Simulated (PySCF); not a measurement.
These compounds are isomers of formula C4H5N3.

A. `C=Nc1ncc[nH]1`
B. `InChI=1S/C4H5N3/c1-4-2-3-5-7-6-4/h2-3H,1H3`
C. `InChI=1S/C4H5N3/c1-4-2-6-7-3-5-4/h2-3H,1H3`
D. SMILES C=Cc1ncn[nH]1

Spectrum 1. 1H NMR (500 MHz, computed): δ 9.12 (d, J = 6.0 Hz, 1H), 7.20 (d, J = 6.0 Hz, 1H), 2.93 (s, 3H). 13C{1H} NMR (computed): δ 162.6 (C), 152.4 (CH), 122.9 (CH), 24.8 (CH3).

Spectrum 2. 1H NMR (500 MHz, computed): δ 9.65 (br s, 1H), 7.96 (s, 1H), 7.23 (d, J = 18.0 Hz, 1H), 6.60 (dd, J = 18.0, 12.1 Hz, 1H), 5.95 (d, J = 12.1 Hz, 1H). 13C{1H} NMR (computed): δ 158.2 (C), 156.2 (CH), 130.9 (CH2), 127.5 (CH).

Spectrum 3. 1H NMR (500 MHz, computed): δ 9.85 (d, J = 2.2 Hz, 1H), 9.67 (d, J = 2.2 Hz, 1H), 2.70 (s, 3H). 13C{1H} NMR (computed): δ 163.6 (C), 162.9 (CH), 157.8 (CH), 24.0 (CH3).

Spectrum 4. 1H NMR (500 MHz, computed): δ 8.65 (d, J = 18.0 Hz, 1H), 8.35 (br s, 1H), 7.29 (d, J = 1.7 Hz, 1H), 7.25 (d, J = 18.0 Hz, 1H), 6.96 (d, J = 1.7 Hz, 1H). 13C{1H} NMR (computed): δ 155.8 (CH2), 154.2 (C), 134.8 (CH), 119.1 (CH).

- J: B3LYP/pcJ-1 (spin–dipole term left out of most H,H and C,H couplings)
- shielding tensors at PBE0/pcSseg-1 (GIAO)
- geometry: GFN2-xTB
- program: PySCF 2.14.0 with density-fitted response routines
- one conformer, isolated molecule, non-relativistic, averaged over atoms made equivalent by symmetry, fast rotation or ring inversion

Shifts are taken against calculated references (same method and geometry level): 1H (σ = 31.72 ppm), 13C (σ = 186.93 ppm) against TMS. Multiplet labels drop J under 1 Hz and among equivalent protons, and merge close values. Unscaled 3J(H,H) run several per cent high. Shifts are as computed. Against solution values, carbons near 30 ppm lie about +3 ppm off and those near 130 ppm about +5 ppm. Of 1211 compounds with measured shifts, 218 miss one by over three times the rms of a fit or turn the order of signals round; such compounds aren't used in these exercises. OH and NH positions are gas-phase values without hydrogen bonding to other molecules.

Task: Match each spectrum to its structure.

Result: 1–B, 2–D, 3–C, 4–A.

- Spectrum 1 (B): 4 13C signals; δC 152.4 is an aromatic CH next to a ring nitrogen; δC 24.8 is a methyl carbon on an aromatic ring.
- Spectrum 2 (D): 4 13C signals; δC 130.9 is a terminal =CH2 carbon; δC 127.5 is an alkene CH.
- Spectrum 3 (C): 4 13C signals; δC 157.8 is an aromatic CH next to a ring nitrogen; δC 24.0 is a methyl carbon on an aromatic ring.
- Spectrum 4 (A): 4 13C signals; δC 154.2 is an aromatic carbon bearing nitrogen; δH 8.35 is the hydrogen on a pyrrole-type ring nitrogen.

Wall times with 12 atoms in the input: PBE0/pcSseg-1 NMR shielding (4 runs), 16 to 36 s each; B3LYP/pcJ-1 indirect spin-spin coupling (4 runs), 39 to 96 s each. They ran on one thread of Arm Neoverse V1 (where recorded). This isn't a like-for-like benchmark. Some hosts were shared with other jobs.
